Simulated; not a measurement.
Problem. Bk49+, 48 electrons, occupied as [Ar] 3d10 4s2 4p5.75 4d10 4f2 5s0.25 (fractional occupations, a model configuration). Calculated with a radial shooting solver on a logarithmic mesh with Libxc functionals: scalar-relativistic Kohn-Sham, Wu-Cohen GGA, spin-unpolarised, spherical densities, finite nucleus; Fermi nuclear charge, rms radius 5.82 fm (estimated from 0.836 A^(1/3) + 0.57 fm). Some entries of the table are withheld. Estimate them.

| orbital | occ. | eigenvalue (hartree) | <r^2> (bohr^2) |
|---|---|---|---|
| 1s | 2 | -4938.108 | 0.0002248 |
| 2s | 2 | -1011.537 | 0.003333 |
| 2p | 6 | -840.1597 | (1) |
| 3s | 2 | (2) | 0.02111 |
| 3p | 6 | -274.6260 | 0.02300 |
| 3d | 10 | -237.3700 | 0.01915 |
| 4s | 2 | (3) | 0.08775 |
| 4p | 5.75 | -122.1048 | 0.09986 |
| 4d | 10 | (4) | 0.1016 |
| 4f | 2 | -94.07628 | 0.08583 |
| 5s | 0.25 | -76.08900 | 0.2715 |
| 5p | 0 | (5) | 0.3086 |
| 6s | 0 | (6) | 0.6560 |

Solution. 
(1) 2p <r^2> (bohr^2): 0.003068
(2) 3s eigenvalue (hartree): -321.8560
(3) 4s eigenvalue (hartree): -138.7370
(4) 4d eigenvalue (hartree): -107.4566
(5) 5p eigenvalue (hartree): -68.94695
(6) 6s eigenvalue (hartree): -48.33298

Cost: the run behind this took 0.16 s of wall time on one thread (processor not recorded).
